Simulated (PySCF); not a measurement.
In(Cl)(OH)2(NH3) (ClH₅InNO₂), SMILES N.[In]([Cl])([OH])[OH] (of its parts, which are bonded in the computed structure), neutral, multiplicity 1.

Coordinates come from a B3LYP-D3(BJ)/def2-SVP optimisation. The structure was generated by enumeration; whether it is a known compound was not checked. The def2 effective core potentials stand for the cores of In; spin–orbit coupling is left out. Other conformers were not sampled.

Two levels are set side by side: PBE/def2-TZVP (PySCF) and PBE0/def2-TZVP (PySCF). Same geometry, gas phase. Differences are taken from unrounded values.

| quantity | PBE0 |
|---|---|
| orbital gap (eV) | 6.72 |
| highest occupied level (eV) | -8.03 |
| lowest empty level (eV) | -1.31 |
| dipole moment (D) | 3.56 |
| mean polarisability (bohr³) | 63.8 |

**Question.** What does PBE give, and how far is it from PBE0? (An estimate is asked for; the answer gives what the named calculation found.)

**Answer.** 
```tsv
quantity	PBE	PBE minus PBE0
orbital gap (eV)	4.17	-2.55
highest occupied level (eV)	-6.36	1.66
lowest empty level (eV)	-2.20	-0.89
dipole moment (D)	3.62	0.06
mean polarisability (bohr³)	68.2	4.4
```

PBE's occupied levels lie high since its potential decays too fast outside the molecule; exact exchange lowers them and widens the gap. PBE's more diffuse valence density responds more strongly to a field. Differences between two approximate levels are no errors against the true value.

Rough cost on one machine, each run with all the roots and properties that it gave: PBE0 against PBE within a factor of 2.
